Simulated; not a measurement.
`CB/N=C(/F)[SiH3]` + H₂O → `CBO` + `N=C(F)[SiH3]` at 400 K and 1 bar (formal hydrolysis of a B–N bond).

Isolated molecules relaxed with PBE0-D4/def2-TZVP; ΔE leaves out vibrations. CCSD(T)/CBS is the MP2 limit (def2-TZVPP, def2-QZVPP) plus CCSD(T) − MP2 in def2-TZVPP, frozen cores. This one scheme is used for every species. Each species was taken in one conformer, which may not be the lowest.

```
           species  CCSD(T)/CBS energy (Eh)  H − E (kJ/mol)  S (J/(mol·K))
`CB/N=C(/F)[SiH3]`               -548.69181           270.5          428.8
               H₂O                -76.37941            69.8          198.6
             `CBO`               -141.08489           189.7          293.8
    `N=C(F)[SiH3]`               -483.99849           152.6          332.0
```

H − E and S are ideal-gas, rigid-rotor, harmonic terms from PBE0-D4/def2-TZVP, for one conformer and one mirror image of each species. 1 Eh = 2625.50 kJ/mol, R = 8.31446 J/(mol·K).

Task: By hand: ΔE, ΔH, ΔS and ΔG.

Result: ΔE = (-141.08489) + (-483.99849) − (-548.69181) − (-76.37941) = -0.01216 Eh = -31.9 kJ/mol. Δ(H − E) = 189.7 + 152.6 − 270.5 − 69.8 = 2.0, so ΔH = -29.9 kJ/mol. ΔS = 293.8 + 332.0 − 428.8 − 198.6 = -1.6 J/(mol·K). ΔG = -29.9 − 400 × (-1.6)/1000 = -29.3 kJ/mol.

Task: By hand: the equilibrium constant, and the temperature at which ΔG would vanish if ΔH and ΔS stayed fixed.

Result: log₁₀ K = −ΔG/(RT ln 10) = 3.8. ΔG = 0 at ΔH/ΔS = 18688 K, far beyond where these terms or the molecules hold.

The number of gas molecules stays the same, so ΔS is small and ΔH decides. A doubt of 5 kJ/mol in ΔE shifts log₁₀ K by 0.7 here. Other conformers and mirror images would add mixing entropy, several J/(mol·K) or more a flexible species. Modes under 60 cm⁻¹, often nearly free rotors, make the harmonic entropy too high. These are equilibria of isolated gas molecules and say nothing of rates. Largest T1 diagnostic: 0.014 (customary marks: 0.02 for closed shells, 0.045 for open ones).

Wall-clock times of runs on species here (3 to 13 atoms): CCSD(T)/def2-QZVPP single point, 1.4 s on 2 threads; PBE0-D4/def2-TZVPP single point (4 runs), 0.2 to 11 s each on 2 to 4 threads; MP2/def2-QZVPP single point (3 runs), 9 to 32 s each on 2 to 4 threads; PBE0-D4/def2-TZVP relaxation (4 runs), 0.8 to 80 s each on 2 to 4 threads; CCSD(T)/def2-TZVPP single point (4 runs), 0.3 s to 13 min each on 2 to 4 threads; PBE0-D4/def2-TZVP vibrational analysis (4 runs), 0.8 s to 3.5 min each on 2 to 4 threads. The processor was Arm Neoverse V2 (where recorded). Some hosts were shared, and the program was a development build.
